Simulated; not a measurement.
All-electron atom: Hs4+ in [Xe] 4f14 5d10 5f14 6s1.75 6p6 6d4 7d0.25 (fractional occupations, a model configuration). All-electron calculation, Dirac Kohn-Sham, PBE, spin-unpolarised, spherical densities, point nucleus; open shells fill j = l - 1/2 first. Program: a radial shooting solver on a logarithmic mesh with Libxc functionals.

Unscreened Slater integrals over Kohn-Sham orbitals (cm^-1). Large and small components are both included. Empty in this configuration: 6d5/2.

F0(7d3/2,7d3/2): 49928
F2(7d3/2,7d3/2): 27345
F0(7d3/2,6d3/2): 62118
F2(7d3/2,6d3/2): 17986
G0(7d3/2,6d3/2): 3911.1
G2(7d3/2,6d3/2): 5458.3
F0(7d3/2,6p3/2): 64077
F2(7d3/2,6p3/2): 15051
G1(7d3/2,6p3/2): 7704.6
G3(7d3/2,6p3/2): 5703.2
F0(7d3/2,5f7/2): 66692
F2(7d3/2,5f7/2): 9536.4
G3(7d3/2,5f7/2): 2643.5
G5(7d3/2,5f7/2): 2186.9
F0(7d3/2,6d5/2): 61671
F2(7d3/2,6d5/2): 18678
G2(7d3/2,6d5/2): 5479.8
G4(7d3/2,6d5/2): 4768.8
F0(6d3/2,6d3/2): 116220
F2(6d3/2,6d3/2): 62992
F0(6d3/2,6p3/2): 128710
F2(6d3/2,6p3/2): 66871
G1(6d3/2,6p3/2): 80515
G3(6d3/2,6p3/2): 50751
F0(6d3/2,5f7/2): 142670
F2(6d3/2,5f7/2): 46250
G3(6d3/2,5f7/2): 16253
G5(6d3/2,5f7/2): 12861
F0(6d3/2,6d5/2): 113290
F2(6d3/2,6d5/2): 61297
G2(6d3/2,6d5/2): 61041
G4(6d3/2,6d5/2): 41289
F0(6p3/2,6p3/2): 147990
F2(6p3/2,6p3/2): 81443
F0(6p3/2,5f7/2): 173610
F2(6p3/2,5f7/2): 69517
G2(6p3/2,5f7/2): 34168
G4(6p3/2,5f7/2): 27040
F0(6p3/2,6d5/2): 124470
F2(6p3/2,6d5/2): 63093
G1(6p3/2,6d5/2): 72872
G3(6p3/2,6d5/2): 46054
F0(5f7/2,5f7/2): 245030
F2(5f7/2,5f7/2): 124180
F4(5f7/2,5f7/2): 82378
F6(5f7/2,5f7/2): 61039
F0(5f7/2,6d5/2): 136620
F2(5f7/2,6d5/2): 42010
F4(5f7/2,6d5/2): 21236
G1(5f7/2,6d5/2): 15638
G3(5f7/2,6d5/2): 13742
G5(5f7/2,6d5/2): 10986
F0(6d5/2,6d5/2): 110640
F2(6d5/2,6d5/2): 60052
F4(6d5/2,6d5/2): 40603

Time and hardware: the calculation behind this took 0.33 s of wall time on one thread (processor not recorded).
